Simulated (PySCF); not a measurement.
Positional isomers: azulene cyano. Gas-phase values, no solvent. Strings in code marks are SMILES.

The dipole moment from two functionals at the same geometries (B3LYP-D3(BJ)/def2-SVP), both in PySCF: PBE-D3(BJ)/def2-TZVP and B3LYP-D3(BJ)/def2-TZVP. B3LYP has the VWN-RPA correlation part, as in Gaussian. 

```csv
species,PBE-D3(BJ)/def2-TZVP (D)
`N#Cc1cc2cccccc-2c1`,6.30
`N#Cc1ccc2cccc-2cc1`,4.24
`N#Cc1ccc2cccccc1-2`,5.83
`c1ccc2-c(ccc2)cc1C#N`,4.75
`N#Cc1ccccc2cccc1-2`,4.48
```

Q: What does B3LYP-D3(BJ)/def2-TZVP give for each?

A: 
- `N#Cc1cc2cccccc-2c1`: 6.61
- `N#Cc1ccc2cccc-2cc1`: 4.26
- `N#Cc1ccc2cccccc1-2`: 6.05
- `c1ccc2-c(ccc2)cc1C#N`: 4.81
- `N#Cc1ccccc2cccc1-2`: 4.64
Over these rows, drawn at random from the members with no instability flagged (it was tested for open shells, ions and some series alone), PBE minus B3LYP-D3(BJ): mean -0.15 D, from -0.31 D to -0.02 D.
